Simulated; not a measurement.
Starting geometry of a relaxation: InCl3 (intended: SMILES [Cl][In]([Cl])[Cl]), positions of In1 and Cl2 exchanged; pre-relaxed with PBE/def2-TZVP with def2 ECPs. The geometry shown is the pre-relaxed one.

```xyz
4

In     1.8071     0.2315    -1.0258
Cl    -0.6665    -0.1679     0.5031
Cl    -0.7242    -1.3185     2.2656
Cl    -0.4164     1.2549    -1.7429
```
Charge 0, spin multiplicity 1.

Task: Does this structure survive relaxation with frozen-core MP2/def2-TZVP with def2 ECPs, restricted as run, and what comes out?

Result: After 9 energy evaluations the energy has fallen by 11.37 kJ/mol and it ends as a complex of ClIn + Cl2 (closest contact Cl2···Cl4 3.0 Å), SMILES ClCl.[Cl][In]. The end point (Cs): minimum of the loosely bound pieces.

Final geometry:
```xyz
4

In     1.8528     0.3455    -1.2154
Cl    -0.7595    -0.2757     0.7011
Cl    -0.8072    -1.3727     2.3786
Cl    -0.2861     1.3030    -1.8643
```

Another start of this set ends 296.9 kJ/mol lower at this level (the intended structure, SMILES [Cl][In]([Cl])[Cl]; D3h). Distances between the pieces and their soft modes are only loosely converged. Bonds are judged by distance (1.2 times the sum of covalent radii, 1.32 for bridging hydrogen, 1.5 where pieces are held stiffly; atoms across a flat four-ring of two O, N, S or halogen bridges, and doubly bridged s-block atoms, are not joined).
